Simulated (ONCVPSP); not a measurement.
# Before and after: ONCV potential for protactinium

- Element: protactinium (Pa)
- Generator: ONCVPSP 4.0.1
- Type: optimised norm-conserving Vanderbilt (ONCV)
- Functional: PBEsol
- Relativity: fully relativistic
- Frozen core: [Xe] 4f14 5d10
- Valence charge: 13
- Reference configuration: 5f1 6s2 6p6 6d2 7s2
- Partial waves: 6s+7s: rc 2.55 bohr, ncon 4, nbas 8, qcut 4.8 1/bohr, 2 projectors; 6p: rc 2.85 bohr, ncon 3, nbas 6, qcut 5.8 1/bohr, 3 projectors, debl 1.5 Ha; 6d: rc 3.65 bohr, ncon 5, nbas 9, qcut 4.1 1/bohr, 2 projectors, debl 0.4 Ha; 5f: rc 1.85 bohr, ncon 4, nbas 9, qcut 10.5 1/bohr, 2 projectors, debl 1 Ha
- Local potential: polynomial inside 1.20 bohr (lpopt 5, dvloc0 0 Ha)
- Core correction: none

Open shells are filled in proportion to 2j + 1.

Change: s: qcut 3.4.

Cutoffs: the cutoffs (Ha) at which the residual kinetic energy of the hardest occupied pseudo-wave falls to 1 and 0.1 mHa per electron; they do not see the model core or the augmentation charge, which bear on the density cutoff. Errors are all-electron minus pseudo energies relative to the spin-unpolarised reference configuration.

Problem. How do hardness, ghosts and transferability respond?

Solution. The potential gets neither clearly harder nor softer (38 Ha and 43 Ha → 38 Ha and 43 Ha); both files keep a bound ghost (s); of the 4 tests that both files solve, the error grows in 3 and shrinks in 0 by more than 15 % and 0.3 meV (median size 32.6 → 41.6 meV).

```csv
quantity,base,changed
"cutoff, loose",38 Ha,38 Ha
"cutoff, tight",43 Ha,43 Ha
loose cutoff by channel,"s 8.0 Ha, p 8.0 Ha, d 5.0 Ha, f 38 Ha","s 5.4 Ha, p 8.0 Ha, d 5.0 Ha, f 38 Ha"
bound ghosts,s,s
GHOST(+) flags under 300 eV,"p3/2 at 9.9 eV, d5/2 at 28.0 eV, d3/2 at 38.4 eV, p1/2 at 54.7 eV","p3/2 at 9.9 eV, d5/2 at 28.0 eV, d3/2 at 38.4 eV, p1/2 at 54.7 eV"
"error for 5f2 6s2 6p6 6d1 7s2, meV [ΔE -0.84 eV]",+24,+30
"error for 5f2 6s2 6p6 6d1 7s1, meV [ΔE 5.80 eV]",+41,+53
"error for 5f2 6s2 6p6 6d1 7s0, meV [ΔE 17.61 eV]",+61,+82
"error for 5f2 6s2 6p6 6d0 7s2, meV [ΔE 4.58 eV]",-18,-19
s: phases at 2.59 bohr within 0.05 rad from the reference energy up to (Ha; the scan ends near 5),3.3,2.6
p3/2: phases at 2.89 bohr within 0.05 rad from the reference energy up to (Ha; the scan ends near 5),to the end of the scan,to the end of the scan
p1/2: phases at 2.89 bohr within 0.05 rad from the reference energy up to (Ha; the scan ends near 5),to the end of the scan,to the end of the scan
d5/2: phases at 3.71 bohr within 0.05 rad from the reference energy up to (Ha; the scan ends near 5),1.0,1.0
d3/2: phases at 3.71 bohr within 0.05 rad from the reference energy up to (Ha; the scan ends near 5),1.4,1.4
f7/2: phases at 1.88 bohr within 0.05 rad from the reference energy up to (Ha; the scan ends near 5),to the end of the scan,to the end of the scan
f5/2: phases at 1.88 bohr within 0.05 rad from the reference energy up to (Ha; the scan ends near 5),to the end of the scan,to the end of the scan
```

 A true bound ghost makes a file unfit for plane-wave use even where its test errors are small: the radial tests pick states by their node count and pass the ghost by.

Of two timed runs behind this, the shorter took 10 s of wall time and the longer 11 s, on one thread (processor not recorded).
